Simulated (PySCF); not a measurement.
**Calculated NMR data**

[PySCF 2.14: shielding tensors at PBE0/pcSseg-1 (GIAO); geometry from GFN2-xTB; averaged over atoms made equivalent by symmetry, fast rotation or ring inversion; isolated molecule; non-relativistic Hamiltonian; one computed conformer]

δ = σ(ref) − σ, references computed at the same level: ¹H (σref 31.72) and ¹³C (σref 186.93) against TMS. Splittings of carbon signals by F and P are missing where no couplings were computed. Where no couplings were computed, multiplicities follow the n + 1 count of equivalent neighbours, and m marks all less simple cases (inequivalent or close neighbours, rings, F or P nearby). Shifts are as computed. Against solution values, carbons near 30 ppm lie about +3 ppm off and those near 130 ppm about +5 ppm. Of 1211 compounds with measured shifts, 218 miss one by over three times the rms of a fit or turn the order of signals round; such compounds aren't used in these exercises.

Compound 1 (C4H3F5O). ¹H NMR (400 MHz, computed): δ 3.20 (m, 1H), 3.05 (m, 1H), 2.81 (m, 1H). ¹³C{¹H} NMR (computed): δ 128.6 (C), 119.7 (C), 49.3 (CH), 41.5 (CH2). Structure: `InChI=1S/C4H3F5O/c5-3(6,2-1-10-2)4(7,8)9/h2H,1H2/t2-/m0/s1`.

Compound 2 (C6H6FNO2). ¹H NMR (400 MHz, computed): δ 6.81 (m, 1H), 5.00 (s, 2H), 2.14 (d, 3H). ¹³C{¹H} NMR (computed): δ 167.1, 158.1, 131.6, 119.4, 49.2, 14.0. Structure: `F/C(=C\C)C(=O)OCC#N`.

Run times: of two timed runs behind this (PBE0/pcSseg-1 NMR shielding; inputs of 13 to 16 atoms), the shorter needed 23 s of wall time and the longer 50 s, on one thread of Arm Neoverse N1 (where recorded). Some hosts were shared with other jobs, which can slow a run.
